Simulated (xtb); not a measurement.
C$_{6}$H$_{12}$O$_{3}$ (SMILES COCC(C)OC(C)=O), singlet, at a GFN2-xTB geometry, atoms displaced at random by about 0.06 Å a coordinate; GFN2-xTB run with xtb 6.7.1.

A correct input:

Input for xtb:
```
$ xtb mol.xyz --gfn 2 --chrg 0 --uhf 0 --ohess --json

# file mol.xyz
21

C      3.26150616     1.06878684     0.16437840
O      2.29423618    -0.06251665     0.30354547
C      1.08518463     0.36934968    -0.33956810
C     -0.02350252    -0.85695007     0.17849877
C      0.60518339    -2.12290050    -0.32817843
O     -1.18606657    -0.40383998    -0.42839583
C     -1.97055578     0.31129783     0.21336791
C     -3.13553878     0.58628067    -0.56582890
O     -1.68997933     0.96276897     1.08305397
H      2.98772207     2.01753097     0.50003123
H      3.59523308     1.14307549    -0.96092961
H      4.29627146     0.75531816     0.53251138
H      1.24021497     0.24934486    -1.38051679
H      0.66970569     1.28513978     0.10347300
H      0.12103088    -0.67965582     1.29381586
H     -0.19851567    -3.02238357     0.08363846
H      0.61613156    -2.12464447    -1.39579652
H      1.63663666    -2.35708099     0.03374875
H     -3.20463088     0.86904928    -1.56729627
H     -3.90727432     1.31311012     0.00076511
H     -3.79479671    -0.40331438    -0.65865544
```

The optimisation converges to -31.17324 Eh, at a structure that still has one imaginary frequency and so is not a confirmed minimum.

Edit:
```diff
-$ xtb mol.xyz --gfn 2 --chrg 0 --uhf 0 --ohess --json
+$ xtb mol.xyz --gfn 3 --chrg 0 --uhf 0 --ohess --json
```

Task: What does the program do after this edit?

Result: --gfn 3 names no method. The program accepts it and gives the same energy as the correct input, -31.17324 Eh, so here the slip does no harm.

Edit:
```diff
-$ xtb mol.xyz --gfn 2 --chrg 0 --uhf 0 --ohess --json
+$ xtb mol.xyz --gfn 2 --chrg 0 --uhf 0 --ohess --gnf2 --json
```

Task: What does the program do after this edit?

Result: An option is misspelt. The program ignores the option; the run is otherwise unchanged.

Edit:
```diff
-$ xtb mol.xyz --gfn 2 --chrg 0 --uhf 0 --ohess --json
+$ xtb mol.xyz --gfn 2 --chrg 0 --uhf 0 --ohess --alpb hexanne --json
```

Task: What happens when this is run?

Result: The solvent name is misspelt. The program stops before any SCF cycle: `-1- solv_model_loadInternalParam: solvent: 'hexanne' is not parametrized`.
